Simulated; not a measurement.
`CSB(Cl)Cl` + `BCS` → `CSBCl` + `SCBCl`  (redistribution)

Computed with an electronic-structure code on PBE0-D4/def2-TZVP structures; ΔE is electronic, products minus reactants. CCSD(T)/CBS is the MP2 limit (def2-TZVPP, def2-QZVPP) plus CCSD(T) − MP2 in def2-TZVPP, frozen cores. One conformer a species, not always the lowest.

`CSB(Cl)Cl`:

Z-matrix (Å, degrees):
```
C
S 1 1.807
H 1 1.088 2 110.7
H 1 1.088 2 110.7 3 -122.1
H 1 1.089 2 106.4 3 118.9
B 2 1.776 1 104.2 3 61.2
Cl 6 1.750 2 117.2 1 180.0
Cl 6 1.751 2 123.3 1 -0.0
```

`BCS`:

```xyz
8

B     0.201   -0.469   -0.911
C    -0.095    0.637    0.132
S    -0.527    0.163    1.825
H     0.342   -1.617   -0.605
H     0.336   -0.147   -2.056
H    -0.872    1.309   -0.248
H     0.817    1.257    0.142
H    -0.201   -1.134    1.722
```

`CSBCl`:

```xyz
8

C    -1.090    0.715    0.060
S     0.639    0.799   -0.466
B     1.259   -0.807   -0.076
Cl    2.932   -1.177   -0.426
H    -1.309   -0.269    0.471
H    -1.267    1.477    0.818
H    -1.731    0.906   -0.799
H     0.567   -1.643    0.417
```

`SCBCl`:

Cartesian coordinates in Å:
```
S 1.473 0.846 -0.663
C 0.249 -0.071 0.303
B -1.117 -0.156 -0.442
Cl -2.438 -1.004 0.322
H 2.491 0.748 0.207
H 0.081 0.402 1.277
H 0.593 -1.090 0.508
H -1.331 0.324 -1.512
```

| species | CCSD(T)/CBS(def2) energy (Eh) |
| --- | --- |
| `CSB(Cl)Cl` | -1382.09730 |
| `BCS` | -463.59975 |
| `CSBCl` | -922.86962 |
| `SCBCl` | -922.83743 |

(1) Work out ΔE.

Largest T1 diagnostic among the species: 0.013.

Results:

(1) ΔE = (-922.86962) + (-922.83743) − (-1382.09730) − (-463.59975) = -0.01000 Eh = -26.3 kJ/mol.

Leaving LDA and LC-ωPBE aside and taking each functional with its dispersion term where it has one, the values, not all of them listed here, spread over 5.7 kJ/mol, from B2PLYP to revPBE-D4. LDA lies +3.3 kJ/mol from PBE without D4. In def2-TZVPP, CCSD(T) changes the Hartree–Fock value by +3.7 kJ/mol (the triples alone add +0.8 kJ/mol) and MP2 changes it by +7.8 kJ/mol.

Wall times of runs on species here (8 atoms): revPBE-D4/def2-TZVPP single point (4 runs), 1.6 to 3.3 s each; PBE-D4/def2-TZVPP single point (4 runs), 1.9 to 4.5 s each; PBE0-D4/def2-TZVPP single point (4 runs), 2.2 to 5 s each; MP2/def2-QZVPP single point (4 runs), 12 to 52 s each; CCSD(T)/def2-TZVPP single point (4 runs), 23 s to 1.8 min each; PBE0-D4/def2-TZVP vibrational analysis (4 runs), 62 s to 2.8 min each. They ran on 2 to 4 threads of various Arm Neoverse and Intel Xeon processors (where recorded). Some hosts were shared, and the program was a development build.
